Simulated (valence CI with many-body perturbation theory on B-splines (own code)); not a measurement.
Th⁸⁺: calculated level list

Method: valence CI with perturbative core correlation (CI+MBPT): four valence electrons over a frozen Dirac-Fock core [Xe] 4f14 5d10, a basis of 7 s, 7 p, 7 d, 7 f, 4 g, 2 h functions for each j, with the one-electron correlation potential Σ1, the two-electron term Σ2, the three-electron term Σ3, Breit, model QED; selected CI, second order for the rest, scaled by the run's own slope (own B-spline code, finite nucleus).

No measured levels were compared; by estimate levels hold to about 250 cm⁻¹ or 0.2 % of their energy and the worst to 1 %, as in measured heavy ions of charge 2 to 7; those with d or f electrons hold less well. The list stops below the first excitations out of the core.

Levels 91 to 97 of 97, with energies above the lowest level, (6s^2 6p1/2^2) J=0. "Leading %" is the weight of the configuration and term that name the level; weights of strongly mixed levels are sums over their largest components and can fall short. In the jj column 3d3/2^4 stands for four electrons in 3d with j = 3/2. Lifetimes count E1, E2, E3, M1 and M2 decay at the calculated energies, and are blank where another channel may lead or the interval is too uncertain; long ones can be off by a factor of two.

| No. | Configuration | Term | J | E (cm⁻¹) | Leading % | Leading jj | Lifetime |
| --- | --- | --- | --- | --- | --- | --- | --- |
| 91 | 5f 6s 6p2 | 3D° | 1 | 437710 | 26 | 5f5/2 6s 6p1/2 6p3/2 (47 %) | 28.3 ps |
| 92 | 6s 6p2 6d | 5F | 2 | 438470 | 28 | 6s 6p1/2^2 6d3/2 (82 %) | 253 ps |
| 93 | 6s2 6p 7p | 3D | 1 | 440120 | 57 | 6s^2 6p1/2 7p1/2 (78 %) | 110 ps |
| 94 | 6s2 6p 7p | 3P | 0 | 448510 | 70 | 6s^2 6p1/2 7p1/2 (95 %) | 124 ps |
| 95 | 6s 6p2 6d | 5D | 3 | 454940 | 27 | 6s 6p1/2^2 6d5/2 (87 %) | 63.2 ps |
| 96 | 6s 6p2 6d | 3F | 2 | 457530 | 17 | 6s 6p1/2^2 6d5/2 (62 %) | 100 ps |
| 97 | 6s2 6p 7s | 3P° | 2 | 464110 | 95 | 6s^2 6p3/2 7s (95 %) | 29.4 ps |

Timing: the run behind this needed 4.1 min of wall time on one thread of Intel Xeon at 2.3 GHz. The host was shared with other jobs.
